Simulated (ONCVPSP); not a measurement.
**Pa (Z = 91): from the effect back to the setting (ONCV)**

Base potential:

Pa (Z = 91), optimised norm-conserving Vanderbilt (ONCV), made with ONCVPSP 4.0.1 (PBEsol, scalar-relativistic). Core [Xe] 4f14 5d10, reference 5f2 6s2 6p6 6d2 7s1. Waves: 6s+7s: rc 2.55 bohr, ncon 3, nbas 6, qcut 6.2 1/bohr, 2 projectors; 6p: rc 2.65 bohr, ncon 5, nbas 10, qcut 4.7 1/bohr, 2 projectors, debl 0.9 Ha; 6d: rc 4.00 bohr, ncon 3, nbas 7, qcut 4.7 1/bohr, 2 projectors, debl 1.7 Ha; 5f: rc 1.35 bohr, ncon 4, nbas 8, qcut 7.3 1/bohr, 2 projectors, debl 2.8 Ha. Local part: polynomial inside 0.85 bohr (lpopt 5, dvloc0 3 Ha). Core correction: Teter function, fcfact 4.75, rcfact 1.6.

Cutoffs, loose and tight: the cutoffs (Ha) at which the residual kinetic energy of the hardest occupied pseudo-wave falls to 1 and 0.1 mHa per electron. They do not see the model core or the augmentation charge, which bear on the density cutoff. Test errors are all-electron minus pseudo excitation energies from the reference, over the configurations 5f2 6s2 6p6 6d1 7s2; 5f2 6s2 6p6 6d1 7s1; 5f2 6s2 6p6 6d1 7s0; 5f1 6s2 6p6 6d0 7s0; variants that change the core or the reference have their own tests.

Only the scale of all radii but the core radius (base = 1) is moved (1 further runs of the sweep failed or gave no value and are left out):

```tsv
scale of all radii but the core radius (base = 1)	cutoff, loose	cutoff, tight	bound ghosts	largest test error (meV)
0.93	160 Ha	182 Ha	s, p, d	-5.9 over the solved tests; 2 of 4 tests not solved or not reliable
1.07	119 Ha	138 Ha	s, p, d	-6.5 over the solved tests; 2 of 4 tests not solved or not reliable
1.19	88 Ha	108 Ha	s, p, f	-4.5 over the solved tests; 2 of 4 tests not solved or not reliable
1.27	51 Ha	90 Ha	s, p, d	-3.6 over the solved tests; 2 of 4 tests not solved or not reliable
```

Problem. One more run gave cutoff, loose: 131 Ha; cutoff, tight: 151 Ha; bound ghosts: s, p, d; largest test error (meV): -6.0 over the solved tests; 2 of 4 tests not solved or not reliable. Which value of the scale of all radii but the core radius (base = 1) was used?

Solution. 1.02. The loose cutoff moves one way along this sweep, from 160 Ha at 0.93 to 51 Ha at 1.27, which places the run between 0.93 and 1.07.

Timing: 6 timed runs behind this took 4.7 to 5.1 s of wall time each (median 4.9 s), on one thread (processor not recorded).
